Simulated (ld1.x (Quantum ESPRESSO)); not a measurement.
## Pseudopotential generation for Pu: TM, PBE, fully relativistic.

The input file (ld1.x (Quantum ESPRESSO) 7.5):

```
&input
   title='Pu', zed=94., rel=2, dft='PBE', iswitch=3,
   config='[Rn] 5f6 6d0 7s2 7p0', rel_dist='average',
   nld=7, rlderiv=4.55, eminld=-6.0, emaxld=5.0, deld=0.02
 /
 &inputp
   pseudotype=2, tm=.true., lloc=1,
   nlcc=.false.,
   file_pseudopw='Pu.UPF', file_wfcaegen='ae.wfc', file_wfcncgen='nc.wfc', file_beta='beta', file_chi='chi'
 /
4
6S  1  0   2.00   0.00  2.30  2.30  0.0
6D  3  2   0.00   0.00  4.20  4.20  0.0
5F  4  3   6.00   0.00  1.30  1.30  0.0
6P  2  1   6.00   0.00  2.85  2.85  0.0
 &test
   configts(1)='5f6 6s2 6p6 6d0 7s2 7p0'
 /
```

Command:

```bash
ld1.x < Pu.in > Pu.out
```

Resulting log (shortened: banner, matrices, multipoles, cross overlaps and the repeated all-electron block are left out):

```
[... start of the log left out ...]
     R is outside the sphere for l=    2 j= 2.50
     R is outside the sphere for l=    3 j= 2.50
     R is outside the sphere for l=    3 j= 3.50

     ---------------------- Testing the pseudopotential ----------------------

     Pu
     dirac relativistic calculation

     atomic number is 94.00   valence charge is 16.00
     dft =PBE   lsd =0 sic =0 latt =0  beta=0.20 tr2=1.0E-14
     mesh =1293 r(mesh) = 100.15362 xmin = -7.00 dx = 0.01250

     n l  j  nl             e AE (Ry)       e PS (Ry)    De AE-PS (Ry)
     4 3 2.5 5F   1( 2.57)       -0.18178       -0.00491       -0.17687  !
     4 3 3.5 5F   1( 3.43)       -0.10752       -0.00290       -0.10462  !
     1 0 0.5 6S   1( 2.00)       -3.58537       -0.16503       -3.42034  !
     2 1 0.5 6P   1( 2.00)       -2.19859       -0.00000       -2.19859  !
     2 1 1.5 6P   1( 4.00)       -1.47316       -0.00000       -1.47316  !
     3 2 1.5 6D   1( 0.00)       -0.11730       -0.11730        0.00000
     3 2 2.5 6D   1( 0.00)       -0.08761       -0.08761        0.00000
     2 0 0.5 7S   1( 2.00)       -0.28451       -0.02561       -0.25891  !
     3 1 0.5 7P   1( 0.00)       -0.10021       -0.10021        0.00000
     3 1 1.5 7P   1( 0.00)       -0.06285       -0.06285        0.00000

     eps = 4.2E-02  iter =201

     Etot =  -59384.054655 Ry,  -29692.027328 Ha, -807961.224041 eV
     Etotps =   -15.793131 Ry,      -7.896566 Ha,    -214.876498 eV

     Ekin =      78.338228 Ry,      39.169114 Ha,    1065.845893 eV
     Encl =    -105.529800 Ry,     -52.764900 Ha,   -1435.806075 eV
     Ehrt =      16.899682 Ry,       8.449841 Ha,     229.931890 eV
     Ecxc =      -5.501242 Ry,      -2.750621 Ha,     -74.848206 eV

     ---------------------- End of pseudopotential test ----------------------
```

The run took about 4.1 s on one core of a shared server CPU.
